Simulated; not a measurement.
A set of 12 reactions (group exchange), with CCSD(T)/CBS values in kJ/mol:

```csv
reaction,ΔE
`O[Si](O)(Cl)[SiH](Cl)Cl` + `C[SiH2]Cl` → `O[Si](O)(Cl)C[SiH2]Cl` + `Cl[SiH2]Cl`,-33.0
`B[SiH](F)[SeH]` + `[SnH4]` → `[SeH][SnH3]` + `B[SiH2]F`,3.0
`COBCCl` + `[AlH3]` → `[AlH2][BH]CCl` + CH₃OH,174.3
`N[Si](O)(O)[TeH]` + `N[SiH3]` → `N[SiH2][TeH]` + `N[SiH](O)O`,-3.0
`C[O][SbH][F]` + `CCC` → `C[O][SbH][CH](C)C` + H–F,81.8
`N#[C][SnH]([F])[F]` + `C=CCO[SiH3]` → `[F][SnH]([F])[O][SiH3]` + `C=CCC#N`,-118.6
`[SiH3][Ga]([Cl])[Cl]` + `O[SiH]([SiH3])Cl` → `O[Si]([SiH3])([SiH3])Cl` + `[Cl][GaH][Cl]`,31.4
`N#[C][SnH2][C]#N` + `[CH3][GaH][CH3]` → `[CH3][Ga]([CH3])[C]#N` + `N#[C][SnH3]`,-53.1
`CB[SiH]([SiH3])Cl` + `C=[CH][GaH2]` → `[SiH3]/C=[CH]\[GaH2]` + `CB[SiH2]Cl`,13.0
`C[SiH](N)NC#N` + `[CH3][AlH2]` → `C[SiH](N)[CH2][AlH2]` + `N#CN`,66.3
`O=CO[SiH2][SiH3]` + CH₃OH → `O=CO[SiH2]CO` + SiH₄,9.0
`OC(O)[SeH]` + `C[S][AlH][F]` → `[F][AlH][SeH]` + `CSC(O)O`,-36.1
```

Gas-phase electronic energies from the program, PBE0-D4/def2-TZVP geometries. CCSD(T)/CBS is the MP2 limit (def2-TZVPP, def2-QZVPP) plus CCSD(T) − MP2 in def2-TZVPP, frozen cores. This one scheme is used for every species. Functionals use def2-TZVPP. B3LYP here is the variant with VWN-RPA as its local correlation; programs differ in this. def2 core potentials past Kr. For Ga, Sb, Se, Sn, Te outer-core shells are correlated without core-valence functions, which leaves a few kJ/mol of doubt a bond. Scalar relativity is left out up to krypton. One conformer a species, not always the lowest. Close contacts that the SMILES don't draw, and that count in the energies: Se···B 2.25 Å in `B[SiH](F)[SeH]`; Cl···B 2.18 Å in `[AlH2][BH]CCl`.

(1) Give the mean, mean absolute and largest difference (level minus CCSD(T)/CBS, kJ/mol) for: PBE-D4, r2SCAN-D4, PBE0-D4, B3LYP-D4, ωB97M-V, PBE, PBE0, HF/def2-TZVPP, CCSD/def2-TZVPP, CCSD(T)/def2-TZVPP, MP2/def2-QZVPP, HF/CBS(def2), MP2/CBS(def2), CCSD/CBS(def2). (Best estimate.)

The largest T1 diagnostic in the set is 0.016, for `O=CO[SiH2][SiH3]` (customary mark 0.02).

CCSD(T)/CBS is a level of theory with its own doubt, and the functionals carry their triple-zeta basis error, so these figures describe this set and don't rank the functionals.

Answers

(1) The calculation gave: 
```tsv
level	mean	mean absolute	largest
PBE-D4	5.8	10.9	36.5
r2SCAN-D4	4.2	6.2	23.5
PBE0-D4	3.2	7.3	23.4
B3LYP-D4	4.6	5.4	16.2
ωB97M-V	1.9	4.8	14.3
PBE	7.0	11.4	32.8
PBE0	4.2	7.6	20.3
HF/def2-TZVPP	1.3	15.3	-60.8
CCSD/def2-TZVPP	0.6	2.4	8.0
CCSD(T)/def2-TZVPP	0.9	3.0	9.8
MP2/def2-QZVPP	-1.1	3.9	9.5
HF/CBS(def2)	1.3	15.9	-63.1
MP2/CBS(def2)	-1.4	3.5	-8.4
CCSD/CBS(def2)	-0.2	2.4	-11.0
```

Wall times of runs on species here (2 to 17 atoms): PBE-D4/def2-TZVPP single point (47 runs), 0.2 to 12 s each on 2 to 4 threads, plus one NVIDIA H100 GPU for 3 of the runs; r2SCAN-D4/def2-TZVPP single point (47 runs), 0.5 to 21 s each on 2 to 4 threads, plus one NVIDIA H100 GPU for 3 of the runs; MP2/def2-QZVPP single point (36 runs), 6.5 to 49 s each on 2 to 4 threads, plus one NVIDIA H100 GPU for 5 of the runs; PBE0-D4/def2-TZVP vibrational analysis (37 runs), 1.2 s to 5 min each on 2 to 4 threads, plus one NVIDIA H100 GPU for 4 of the runs. They ran on various AMD EPYC, Arm Neoverse and Intel Xeon processors (where recorded). Some hosts and some GPUs were shared, so the times are rough. The program was a development build.
